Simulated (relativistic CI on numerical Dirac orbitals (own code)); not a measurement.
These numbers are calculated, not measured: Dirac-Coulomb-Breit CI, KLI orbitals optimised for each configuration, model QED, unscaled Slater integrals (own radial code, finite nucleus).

The strongest absorption lines from the ground level of an ion, among the configurations computed and to levels below about 634 eV (vacuum wavelength in nm, gf): 2.2234 (0.05), 2.2410 (0.061), 2.2754 (0.73), 2.2866 (0.47), 2.2981 (0.18), 2.3181 (0.085), 6.7184 (1.9), 15.622 (0.4).

Q: Which ion is it?
A. Lr42+
B. Bk36+
C. Bk38+
D. Fm39+

A: B. Bk36+ has 61 electrons and the ground level 4d¹⁰4f¹⁴5s ²S1/2; the strongest line goes to 4d¹⁰4f¹⁴5p ²P°3/2. The pattern of lines fixes the number of electrons, and along that sequence the line energies rise steadily with the charge (about as its square where n changes within one kind of shell, about linearly where n is kept but much faster in heavy ions where fine structure, which grows about as Z⁴, sets the gap, and irregularly where shells cross), which fixes Z. Configurations outside the model, such as inner-shell arrays, can give stronger lines. At this charge energies of transitions that change n are usually good to better than 1 %, and those within a shell (Δn = 0) to a few per cent.

LS names give the leading component of a level, which can be under half, so a name can repeat, a term be missing and a line seem to break the LS rules.

Timing: the calculation behind this needed 1.9 s (wall time) on one thread (processor not recorded).
